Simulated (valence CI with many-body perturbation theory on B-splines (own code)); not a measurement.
**E1 line list for Rn⁵⁵⁺**

Method: configuration interaction combined with many-body perturbation theory (CI+MBPT): three valence electrons over a frozen Dirac-Fock core [Ar] 3d10, radial functions for each j: 11 s, 11 p, 9 d, 7 f, 5 g, 2 h, 1 i, with the one-electron correlation potential Σ1 (screened to all orders), the two-electron term Σ2, the three-electron term Σ3, Breit, model QED; selected single and double excitations, second order for the rest (own B-spline code, finite nucleus).

The last digits are not significant, and no measured levels were compared; by estimate large intervals hold to a few tenths of a per cent, small ones and those within an open d or f shell to about a per cent.

Lines 101 to 150 of 278 in falling wavelength, among levels below 973.21 eV, chosen from the strongest by gf and those to the six lowest levels. Wavelengths and rates use the calculated energies. Electric multipoles are in the length gauge, E1 and E2 with the static RPA response of the core. Weak lines are less certain than strong ones. Lines between different terms over intervals too small for the method are left out, as are lines whose strength nearly cancels. The highest levels of a list are the least certain.

Levels are named by their leading jj configuration (3d3/2^4 stands for four electrons in 3d with j = 3/2), which in mixed levels can hold well under half, so a name can repeat and another be missing. Letters in brackets count levels of one name in rising energy.

```tsv
λ vac (Å)	Upper	Lower	A (s⁻¹)	S (a.u.) with core polarisation	S without
49.33	(4p1/2 4p3/2 4d5/2) J=5/2 [b]	(4p1/2 4p3/2^2) J=5/2	1.48e+11	5.24e-02	5.51e-02
49.32	(4s 4p1/2 4f5/2) J=5/2 [b]	(4s 4p1/2 4d3/2) J=3/2 [b]	2.46e+11	8.75e-02	9.16e-02
49.20	(4s 4p3/2 4d5/2) J=3/2 [b]	(4s 4p3/2^2) J=1/2	5.67e+11	1.33e-01	1.40e-01
49.19	(4s 4p3/2 4d5/2) J=5/2 [b]	(4s 4p3/2^2) J=3/2	1.15e+12	4.05e-01	4.25e-01
49.15	(4s 4p1/2 4f5/2) J=3/2	(4s 4p1/2 4d3/2) J=3/2 [b]	1.10e+11	2.59e-02	2.71e-02
49.09	(4s 4p3/2 4d5/2) J=7/2 [a]	(4s 4p3/2^2) J=5/2	5.26e+11	2.46e-01	2.58e-01
49.04	(4p1/2 4p3/2 4d5/2) J=5/2 [b]	(4p1/2 4p3/2^2) J=3/2	1.10e+12	3.84e-01	4.03e-01
49.00	(4s 4p3/2 4d5/2) J=3/2 [a]	(4s 4p3/2^2) J=5/2	1.20e+11	2.78e-02	2.92e-02
48.69	(4s^2 4f5/2) J=5/2	(4s^2 4d3/2) J=3/2	2.82e+11	9.65e-02	1.01e-01
48.68	(4p1/2 4p3/2 4d5/2) J=3/2 [b]	(4p1/2 4p3/2^2) J=5/2	7.85e+10	1.79e-02	1.88e-02
48.68	(4s 4p1/2 4f5/2) J=3/2	(4s 4p1/2 4d3/2) J=1/2	3.30e+11	7.52e-02	7.88e-02
48.54	(4s 4p1/2 4d5/2) J=5/2 [b]	(4s 4p1/2 4p3/2) J=5/2	1.37e+11	4.62e-02	4.86e-02
48.14	(4s 4p1/2 4d5/2) J=3/2	(4s 4p1/2 4p3/2) J=5/2	2.61e+10	5.76e-03	6.06e-03
47.18	(4s 4p3/2 4d5/2) J=7/2 [b]	(4s 4p3/2^2) J=5/2	7.29e+11	3.02e-01	3.17e-01
46.92	(4s 4p1/2 4f5/2) J=7/2	(4s 4p1/2 4d3/2) J=5/2	3.69e+11	1.51e-01	1.58e-01
46.88	(4p1/2^2 4f5/2) J=5/2	(4p1/2^2 4d3/2) J=3/2	4.79e+11	1.46e-01	1.53e-01
46.57	(4s 4p1/2 4d5/2) J=5/2 [b]	(4s 4p1/2 4p3/2) J=3/2 [a]	1.12e+10	3.34e-03	3.51e-03
46.51	(4s 4p1/2 4f5/2) J=5/2 [a]	(4s 4p1/2 4d3/2) J=3/2 [a]	4.57e+11	1.36e-01	1.43e-01
46.21	(4s 4p1/2 4d5/2) J=3/2	(4s 4p1/2 4p3/2) J=3/2 [a]	8.67e+10	1.69e-02	1.78e-02
45.93	(4s 4p1/2 4f5/2) J=5/2 [b]	(4s 4p1/2 4d3/2) J=5/2	1.14e+11	3.27e-02	3.43e-02
44.83	(4s 4p3/2 4d5/2) J=5/2 [b]	(4s 4p3/2^2) J=5/2	8.70e+10	2.32e-02	2.44e-02
42.23	(4s 4p3/2 4d3/2) J=7/2	(4s^2 4d5/2) J=5/2	5.23e+10	1.56e-02	1.64e-02
40.06	(4p1/2 4p3/2 4d3/2) J=5/2 [b]	(4s 4p1/2 4d5/2) J=3/2	7.06e+10	1.34e-02	1.41e-02
38.45	(4s^2 4f5/2) J=5/2	(4s 4p1/2 4p3/2) J=3/2 [b]	7.54e+10	1.27e-02	1.33e-02
37.40	(4s 4p1/2 4p3/2) J=3/2 [a]	(4s^2 4p1/2) J=1/2	1.45e+10	1.50e-03	1.58e-03
37.13	(4p1/2 4p3/2 4d5/2) J=7/2 [a]	(4s 4p1/2 4d5/2) J=5/2 [b]	1.03e+11	2.08e-02	2.19e-02
37.01	(4s 4p3/2 4d5/2) J=5/2 [a]	(4s^2 4d5/2) J=5/2	4.34e+11	6.51e-02	6.86e-02
36.78	(4s^2 4f5/2) J=5/2	(4s 4p1/2 4p3/2) J=5/2	1.69e+09	2.49e-04	2.62e-04
36.62	(4s 4p3/2^2) J=5/2	(4s^2 4p3/2) J=3/2	6.95e+11	1.01e-01	1.06e-01
36.51	(4p1/2 4p3/2 4d5/2) J=3/2 [a]	(4s 4p1/2 4d5/2) J=3/2	8.65e+11	8.32e-02	8.76e-02
36.32	(4p1/2 4p3/2 4d5/2) J=7/2 [a]	(4s 4p1/2 4d5/2) J=7/2	1.05e+11	1.98e-02	2.09e-02
36.28	(4p1/2 4p3/2^2) J=3/2	(4s 4p1/2 4p3/2) J=1/2	1.27e+12	1.20e-01	1.26e-01
36.24	(4s 4p3/2 4d5/2) J=7/2 [a]	(4s^2 4d5/2) J=5/2	3.02e+11	5.67e-02	5.97e-02
36.19	(4s 4p3/2 4d5/2) J=3/2 [a]	(4s^2 4d5/2) J=5/2	2.49e+11	2.33e-02	2.46e-02
36.12	(4p1/2 4p3/2 4d5/2) J=5/2 [a]	(4s 4p1/2 4d5/2) J=5/2 [b]	8.57e+11	1.20e-01	1.26e-01
36.03	(4p1/2 4p3/2^2) J=3/2	(4s 4p1/2 4p3/2) J=3/2 [b]	2.52e+11	2.33e-02	2.46e-02
35.89	(4p1/2 4p3/2 4d5/2) J=9/2	(4s 4p1/2 4d5/2) J=7/2	9.75e+11	2.22e-01	2.34e-01
35.88	(4p1/2 4p3/2^2) J=5/2	(4s 4p1/2 4p3/2) J=3/2 [b]	1.19e+12	1.62e-01	1.71e-01
35.72	(4p1/2 4p3/2 4d3/2) J=5/2 [a]	(4s 4p1/2 4d3/2) J=5/2	4.83e+11	6.52e-02	6.87e-02
35.64	(4s^2 4f5/2) J=5/2	(4s 4p1/2 4p3/2) J=3/2 [a]	3.92e+09	5.26e-04	5.54e-04
35.53	(4p1/2 4p3/2 4d5/2) J=7/2 [a]	(4s 4p1/2 4d5/2) J=5/2 [a]	1.36e+12	2.41e-01	2.53e-01
35.45	(4p1/2 4p3/2 4d3/2) J=3/2 [a]	(4s 4p1/2 4d3/2) J=5/2	3.34e+11	2.94e-02	3.09e-02
35.38	(4p3/2^3) J=3/2	(4s 4p3/2^2) J=3/2	3.44e+12	3.01e-01	3.17e-01
35.35	(4p1/2 4p3/2 4d5/2) J=5/2 [a]	(4s 4p1/2 4d5/2) J=7/2	2.86e+11	3.74e-02	3.94e-02
35.29	(4s 4p3/2 4d3/2) J=3/2 [b]	(4s^2 4d3/2) J=3/2	1.41e+12	1.22e-01	1.29e-01
35.28	(4s^2 4f7/2) J=7/2	(4s 4p1/2 4p3/2) J=5/2	1.23e+10	2.13e-03	2.25e-03
35.23	(4p1/2 4p3/2 4d3/2) J=3/2 [b]	(4s 4p1/2 4d3/2) J=3/2 [b]	3.46e+11	2.99e-02	3.15e-02
35.18	(4s 4p3/2 4d5/2) J=7/2 [b]	(4s^2 4d5/2) J=5/2	1.84e+12	3.16e-01	3.33e-01
35.17	(4p1/2 4p3/2^2) J=1/2	(4s 4p1/2 4p3/2) J=1/2	5.25e+11	2.25e-02	2.37e-02
35.03	(4p1/2 4p3/2 4d5/2) J=5/2 [b]	(4s 4p1/2 4d5/2) J=3/2	4.69e+11	5.96e-02	6.28e-02
```

The calculation behind this needed 96 s of wall time on one thread of Arm Neoverse V2. The host was shared with other jobs, which can slow a run.
